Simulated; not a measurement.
All-electron atom: He+ in 2s1 (not the ground configuration).

Calculated with a radial shooting solver on a logarithmic mesh with Libxc functionals: non-relativistic Kohn-Sham, AM05, spin-polarised, spherical densities, point nucleus; open shells are filled with parallel spins first.

Energy parts (eV):
total: -13.950
kinetic: 13.752
electron-nucleus: -27.360
Hartree: 4.185
exchange-correlation: -4.526

Orbitals (lengths in bohr, moments of r in powers of bohr; r(max) is where P^2 peaks):
| orbital | occ. | eigenvalue (eV) | r(max) | <r> |
|---|---|---|---|---|
| 2s up | 1 | -11.0289 | 2.580 | 2.932 |

The highest occupied level is 2s up at -11.029 eV. The electron density at the nucleus is 0.3237 e/bohr^3. Virial ratio -V/T = 2.01438. Summed over all electrons, <r^2> = 9.984 bohr^2, which gives a Langevin (diamagnetic) susceptibility term of -7.91 x 10^-6 cm^3/mol. The spin density at the nucleus is 0.3237 e/bohr^3 (2s 0.3237), a Fermi contact field of 17 T. The density falls to 0.001 e/bohr^3 at r = 3.93 bohr.

Time and hardware: the calculation behind this took 0.06 s (wall time) on one thread (processor not recorded).
